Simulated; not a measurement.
Consider the formal exchange of groups at the Si–C bond: `C#C[SiH2]C=O` + `C#CCC(C)=O` → `C#C[SiH2]C#C` + `CC(=O)CC=O`.

Program: an electronic-structure code. Geometries: PBE0-D4/def2-TZVP. ΔE: electronic, gas phase. CCSD(T)/CBS is the MP2 limit (def2-TZVPP, def2-QZVPP) plus CCSD(T) − MP2 in def2-TZVPP, frozen cores. Functionals use def2-TZVPP. B3LYP here is the variant with VWN-RPA as its local correlation; programs differ in this. One conformer a species, not always the lowest.

`C#C[SiH2]C=O`:

Cartesian coordinates in Å:
```
C 0.676 -0.001 2.373
C 0.503 0.280 1.212
Si 0.198 0.631 -0.547
C -0.831 -0.813 -1.311
O -1.163 -0.776 -2.468
H 0.833 -0.244 3.399
H -0.580 1.883 -0.697
H 1.480 0.724 -1.284
H -1.117 -1.684 -0.676
```

`C#CCC(C)=O`:

```xyz
12

C     0.536    2.239   -0.806
C    -0.077    1.458   -0.133
C    -0.802    0.508    0.687
C    -0.230   -0.912    0.731
C     0.515   -1.398   -0.474
O    -0.421   -1.593    1.703
H     1.077    2.935   -1.402
H    -0.886    0.857    1.718
H    -1.828    0.405    0.309
H     0.730   -2.460   -0.372
H     1.446   -0.834   -0.577
H    -0.060   -1.206   -1.384
```

`C#C[SiH2]C#C`:

Cartesian coordinates in Å:
```
C -2.064 -1.571 -0.229
C -1.046 -1.054 0.156
Si 0.494 -0.287 0.755
C 0.940 1.115 -0.318
C 1.249 2.045 -1.020
H -2.965 -2.027 -0.571
H 0.290 0.200 2.140
H 1.583 -1.290 0.728
H 1.519 2.867 -1.642
```

`CC(=O)CC=O`:

Cartesian coordinates in Å:
```
C 0.033 -1.514 -0.847
C 0.642 -0.468 0.038
O 1.492 -0.710 0.856
C 0.103 0.946 -0.109
C -0.588 1.355 1.170
O -1.704 1.787 1.215
H 0.205 -1.258 -1.897
H -1.052 -1.533 -0.704
H 0.459 -2.491 -0.627
H -0.581 1.068 -0.948
H 0.970 1.604 -0.233
H 0.021 1.213 2.085
```

(1) Is it downhill or uphill in electronic energy at CCSD(T)/CBS, and by how much? (An estimate is asked.)

(2) What do these levels give: B3LYP-D4, r2SCAN0-D4, CAM-B3LYP-D4, PBE, revPBE, PBE0, BHLYP, CAM-B3LYP, LC-ωPBE, HF/def2-SVP, CCSD(T)/def2-SVP, MP2/CBS(def2)? (An estimate is asked.)

Largest T1 diagnostic among the species: 0.015.

Answers

(1) Computed: Downhill: ΔE = -68.3 kJ/mol.

(2) Computed: B3LYP-D4 -63.1, r2SCAN0-D4 -67.9, CAM-B3LYP-D4 -64.5, PBE -59.4, revPBE -60.0, PBE0 -62.7, BHLYP -68.3, CAM-B3LYP -64.9, LC-ωPBE -62.8, HF/def2-SVP -70.5, CCSD(T)/def2-SVP -65.6, MP2/CBS(def2) -70.9 kJ/mol.

From PBE to PBE0 (25 % exact exchange), in def2-TZVPP and without D4, ΔE moves by −3.3 kJ/mol. Leaving LDA and LC-ωPBE aside and taking each functional with its dispersion term where it has one, the values, not all of them listed here, spread over 10.9 kJ/mol, from B97M-V to PBE-D4.

Wall-clock times of runs on species here (9 to 12 atoms): LC-wPBE/def2-TZVPP single point (3 runs), 1.5 to 3.8 s each; PBE0-D4/def2-TZVPP single point (4 runs), 1.6 to 6 s each; CCSD(T)/def2-SVP single point (4 runs), 2.8 to 7 s each; B97M-V/def2-TZVPP single point (4 runs), 3.8 to 21 s each; PBE0-D4/def2-TZVP relaxation (4 runs), 26 to 41 s each; PBE0-D4/def2-TZVP vibrational analysis (4 runs), 97 s to 4.6 min each. They ran on 2 to 4 threads of Arm Neoverse V1 or Intel Xeon 6975P-C (where recorded). Some hosts were shared with other jobs. The program was a development build.
